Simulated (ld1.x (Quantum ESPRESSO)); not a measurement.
uranium (U): TM pseudisation with PBE, scalar-relativistic reference atom.

ld1.x (Quantum ESPRESSO) 7.5 input, shortened:

```
&input
   title='U', zed=92., rel=1, dft='PBE', iswitch=3,
   config='[Rn] 5f3 6d1 7s1.5 7p0'
 /
 &inputp
   pseudotype=2, tm=.true., lloc=0,
   nlcc=.false.
 /
4
6P  2  1   6.00   0.00  2.20  2.20  0.0
6D  3  2   1.00   0.00  3.30  3.30  0.0
5F  4  3   3.00   0.00  1.05  1.05  0.0
6S  1  0   2.00   0.00  1.50  1.50  0.0
 &test
   configts(1)='5f3 6s2 6p6 6d1 7s1.5 7p0'
 /
```

Occupied shells without a wave of their own: 7s. They enter only through the test configuration that unscreens the potential.

Poles of the logarithmic derivatives, all-electron (AE) and pseudo (PS). s: poles at -3.7, 0.8 (AE) and -3.7, 0.8 (PS) Ry. p: poles at -1.9, 2.0 (AE) and -1.9, 1.9 (PS) Ry. d: poles at 0.1, 4.0 (AE) and 0.1, 3.6 (PS) Ry. f: poles at -0.4, 2.4 (AE) and -0.4, 2.4 (PS) Ry. Test radius 3.61 bohr.

- Cutoffs needed: 160 Ry and 180 Ry (the cutoffs (Ry, on a coarse ladder) from which the occupation-weighted sum of valence levels, in a spherical-Bessel basis at the reference potential, stays within 10 and 1 mRy of its value at 400 Ry)
- Ghost test: no extra level below or beside the all-electron valence levels (p, d, f, s tested) (spherical-Bessel basis up to 400 Ry, 20 bohr box)
- Configuration tests: 1 of 7 tests not solved or not reliable; not counted: 5f4 6s2 6p6 6d0 7s2 7p0 (pseudo-atom not self-consistent, printed error -1369 eV)

The run behind this took 4.3 s on one thread (processor not recorded).
